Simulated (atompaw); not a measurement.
Cutoff test, Au (Z = 79), PAW (atompaw)

* Element: Au
* Generator: atompaw 4.2.0.5
* Type: PAW
* Functional: PBE
* Relativity: scalar-relativistic
* Frozen core: [Kr] 4d10 4f14
* Valence charge: 19
* Reference configuration: 5s2 5p6 5d9 6s2 6p0
* Partial waves: 5s (bound); 6s (bound); 5p (bound); 6p (bound, empty); 5d (bound); 5d channel at 1 Ry
* Local potential: troulliermartins scheme with l = 3 at -0.5 Ry, radius 1.75 bohr
* Core correction: smooth core density matched at 1.75 bohr
* Augmentation charge: besselshape compensation charge, radius 1.65 bohr; PAW radius 1.90 bohr; waves and projectors: bloechl

The pseudo-atom Hamiltonian at the reference potential is diagonalised in spherical Bessel functions j_l(qr) that vanish at 20 bohr, with q² up to the cutoff. All-electron valence levels (Ry): 5s -8.1798, 6s -0.4897, 5p -4.5960, 6p -0.0811, 5d -0.6578.

**Question.** How do the lowest levels (Ry) of each channel move with the cutoff, and are there ghosts?

**Answer.**

```tsv
cutoff (Ry)	s #1	s #2	p #1	p #2	p #3	d #1	f #1	f #2	Σ f·Δε (mRy)
8	-4.8913	-0.3415	-1.5725	-0.0008	0.0830	0.0524	0.1149	0.2424	31406.0
12	-6.7037	-0.4444	-2.4021	-0.0234	0.0698	-0.0036	0.1149	0.2424	22094.2
18	-7.8491	-0.4803	-3.5520	-0.0552	0.0594	-0.1904	0.1149	0.2424	11151.3
25	-8.1113	-0.4865	-4.2730	-0.0730	0.0556	-0.3753	0.1149	0.2423	4624.1
35	-8.1682	-0.4889	-4.5544	-0.0797	0.0543	-0.5760	0.1149	0.2423	1011.0
40	-8.1685	-0.4890	-4.5790	-0.0804	0.0542	-0.6239	0.1149	0.2423	431.5
50	-8.1722	-0.4891	-4.5941	-0.0810	0.0541	-0.6532	0.1149	0.2423	68.7
60	-8.1762	-0.4893	-4.5945	-0.0810	0.0541	-0.6573	0.1149	0.2423	21.5
80	-8.1793	-0.4897	-4.5955	-0.0810	0.0541	-0.6576	0.1149	0.2423	5.5
100	-8.1798	-0.4897	-4.5959	-0.0811	0.0541	-0.6577	0.1149	0.2423	0.9
120	-8.1798	-0.4897	-4.5960	-0.0811	0.0541	-0.6578	0.1149	0.2423	0.2
400	-8.1798	-0.4897	-4.5960	-0.0811	0.0541	-0.6578	0.1149	0.2423	0.0
```

Result: no extra level below or beside the all-electron valence levels (s, p, d, f tested); 10 mRy is reached at 80 Ry and 1 mRy at 100 Ry.

The atompaw run behind this needed 21 s of wall time on one thread (processor not recorded).
